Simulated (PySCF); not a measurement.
**BAt, MP2: how much the basis matters**

PySCF, RHF reference; singlet, unpaired electrons none; De to B + At without counterpoise correction. Frozen cores follow the default of each basis and core potential.

| basis | relativity | functions | Re (Å) | ωe (cm⁻¹) | De (eV) | frozen orbitals |
| --- | --- | --- | --- | --- | --- | --- |
| cc-pVDZ/cc-pVDZ-PP | scalar-relativistic core potentials | 37 | 2.241 | 551 | 3.15 | 5 |
| def2-SVP | scalar-relativistic core potentials | 40 | 2.225 | 554 | 3.15 | 5 |
| def2-SVPD | scalar-relativistic core potentials | 55 | 2.229 | 544 | 3.18 | 5 |
| def2-TZVPP | scalar-relativistic core potentials | 81 | 2.202 | 566 | 3.50 | 5 |

**Question.** How does each smaller set differ from the one with most functions, def2-TZVPP?

**Answer.** cc-pVDZ/cc-pVDZ-PP: +3.9 pm, -2.7 % in ωe, -0.35 eV in De; def2-SVP: +2.3 pm, -2.1 % in ωe, -0.35 eV in De; def2-SVPD: +2.7 pm, -3.9 % in ωe, -0.32 eV in De. All at MP2; the set with most functions is neither the basis-set limit nor always the best.

Correlated steps freeze 5 core orbitals. Correlated levels converge slowly with the basis: in double zeta they bind strong bonds too weakly, by up to about 1 eV, and carry superposition errors of some tenths. Spin–orbit coupling is left out, which matters for elements this heavy, above all for dissociation energies. Where the molecule has an RHF reference, its open-shell atoms are computed with UHF.
